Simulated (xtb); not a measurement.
CHS2, charge +3, singlet, at a GFN2-xTB geometry of the parent state (a state made from the parent by changing its charge); xtb with GFN0-xTB.

Input for xtb:
```
$ xtb mol.xyz --gfn 0 --chrg 3 --uhf 0 --json

# file mol.xyz
4

S      1.58430704    -0.26785357     0.12175310
C      0.08573192    -0.03360156     0.03376535
S     -1.49657898     0.30561906    -0.18982270
H     -1.91804046    -0.40263843     0.88652151
```

The log (banner, timings and long lists left out):

```
   ID    Z sym.   atoms
    1   16 S      1, 3
    2    6 C      2
    3    1 H      4

           -------------------------------------------------
          |                Calculation Setup                |
           -------------------------------------------------

           -------------------------------------------------
          |                 G F N 0 - x T B                 |
           -------------------------------------------------

          ...................................................
          :                      SETUP                      :
          :.................................................:
          :  # basis functions                  26          :
          :  # atomic orbitals                  24          :
          :  # shells                           10          :
          :  # electrons                        14          :
          :  electronic temp.          300.0000000     K    :
          :  accuracy                    1.0000000          :
          :  -> integral cutoff          0.2500000E+02      :
          :  -> integral neglect         0.1000000E-07      :
          ...................................................

         :::::::::::::::::::::::::::::::::::::::::::::::::::::
         ::                     SUMMARY                     ::
         :::::::::::::::::::::::::::::::::::::::::::::::::::::
         :: total energy              -2.658505037279 Eh    ::
         :: gradient norm              0.093067634543 Eh/a0 ::
         :: HOMO-LUMO gap              1.298466946473 eV    ::
         ::.................................................::
         :: H0 energy                 -8.001671460769 Eh    ::
         :: repulsion energy           0.084010214694 Eh    ::
         :: electrostat energy         5.259731238801 Eh    ::
         :: -> Gsolv                   0.000000000000 Eh    ::
         ::    -> Gsasa                0.000000000000 Eh    ::
         ::    -> Gshift               0.000000000000 Eh    ::
         :: dispersion energy         -0.000575030005 Eh    ::
         :: short-range corr.          0.000000000000 Eh    ::
         :: add. restraining           0.000000000000 Eh    ::
         :: total charge               3.000000000000 e     ::
         :::::::::::::::::::::::::::::::::::::::::::::::::::::

           -------------------------------------------------
          |                Property Printout                |
[...]
        11                         -0.2198754              -5.9831
        12                         -0.1754173              -4.7733
        13                         -0.1223484              -3.3293
        14                         -0.0904977              -2.4626
        15                         -0.0539443              -1.4679
        16                         -0.0534241              -1.4537
        17                         -0.0482484              -1.3129
        18                         -0.0400234              -1.0891
       ...                                ...                  ...
        24                          1.3214073              35.9573
      -------------------------------------------------------------
                  HL-Gap            0.0477178 Eh            1.2985 eV
             Fermi-level            0.0000000 Eh            0.0000 eV

     #   Z          covCN         q      C6AA      α(0)
     1  16 S        1.023     1.154   100.717    16.977
     2   6 C        1.952     0.382    23.205     7.770
     3  16 S        1.943     0.935   106.529    17.402
     4   1 H        0.921     0.529     0.300     0.857

 Mol. C6AA /au·bohr⁶  :        661.261134
 Mol. C8AA /au·bohr⁸  :      28988.007925
 Mol. α(0) /au        :         43.006344

Wiberg/Mayer (AO) data.
largest (>0.10) Wiberg bond orders for each atom

 ---------------------------------------------------------------------------
     #   Z sym  total        # sym  WBO       # sym  WBO       # sym  WBO
 ---------------------------------------------------------------------------
     1  16 S    2.887 --     2 C    2.432     3 S    0.415
     2   6 C    3.879 --     1 S    2.432     3 S    1.432
     3  16 S    2.772 --     2 C    1.432     4 H    0.925     1 S    0.415
     4   1 H    0.980 --     3 S    0.925
 ---------------------------------------------------------------------------

Topologies differ in total number of bonds
Writing topology from bond orders to xtbtopo.mol

 dipole moment from electron density (au)
     X       Y       Z
  -0.9976   0.0989   0.0225  total (Debye):    2.549

           -------------------------------------------------
          | TOTAL ENERGY               -2.658505037279 Eh   |
          | GRADIENT NORM               0.093067634543 Eh/α |
          | HOMO-LUMO GAP               1.298466946473 eV   |
           -------------------------------------------------

normal termination of xtb
```
